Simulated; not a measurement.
All-electron atom: Hs IV in [Rn] 5f14 6d4 7s1.

All-electron calculation, scalar-relativistic Kohn-Sham, LDA (Slater exchange, Perdew-Wang correlation), spin-unpolarised, spherical densities, point nucleus. Program: a radial shooting solver on a logarithmic mesh with Libxc functionals.

Energy parts (hartree):
part                        energy
total                  -42602.2858
kinetic                 55416.5331
electron-nucleus      -112618.0440
Hartree                 15215.7464
exchange-correlation     -616.5213

Orbitals (lengths in bohr, moments of r in powers of bohr; r(max) is where P^2 peaks):
| orbital | occ. | eigenvalue (hartree) | r(max) | <r> |
|---|---|---|---|---|
| 1s | 2 | -6433.507 | 0.005750 | 0.01045 |
| 2s | 2 | -1287.577 | 0.03665 | 0.04389 |
| 2p | 6 | -986.7073 | 0.03348 | 0.04360 |
| 3s | 2 | -342.0290 | 0.1056 | 0.1143 |
| 3p | 6 | -261.4633 | 0.1134 | 0.1232 |
| 3d | 10 | -209.8433 | 0.09360 | 0.1133 |
| 4s | 2 | -96.27497 | 0.2341 | 0.2443 |
| 4p | 6 | -70.22519 | 0.2599 | 0.2722 |
| 4d | 10 | -50.57545 | 0.2625 | 0.2810 |
| 4f | 14 | -31.75515 | 0.2218 | 0.2680 |
| 5s | 2 | -24.79043 | 0.4690 | 0.4856 |
| 5p | 6 | -16.21337 | 0.5346 | 0.5600 |
| 5d | 10 | -9.19200 | 0.5904 | 0.6369 |
| 6s | 2 | -5.06884 | 0.9487 | 1.019 |
| 6p | 6 | -2.89774 | 1.156 | 1.278 |
| 5f | 14 | -2.75786 | 0.6699 | 0.7996 |
| 6d | 4 | -1.26278 | 1.532 | 1.805 |
| 7s | 1 | -1.24812 | 2.157 | 2.361 |
| 7p | 0 | -0.81581 | 2.813 | 3.064 |
| 6f | 0 | -0.39917 | 3.310 | 3.884 |

The highest occupied level is 7s at -33.963 eV. Summed over all electrons, <r^2> = 55.05 bohr^2, which gives a Langevin (diamagnetic) susceptibility term of -43.6 x 10^-6 cm^3/mol. For comparison, the ionisation energy in NIST's Atomic Spectra Database is 37.7 eV (semi-empirical). In exact Kohn-Sham theory the highest level is minus the ionisation energy, but local and semilocal functionals leave it too shallow, through self-interaction and a potential that decays too fast; potentials with the right tail come closer. The density falls to 0.001 e/bohr^3 at r = 3.76 bohr.

Beside tabulated values, note that spin-unpolarised runs miss the spin-polarisation part of the exchange energy of open shells, and scalar-relativistic runs lack spin-orbit coupling.

Time and hardware: the run behind this took 0.21 s on one thread (processor not recorded).
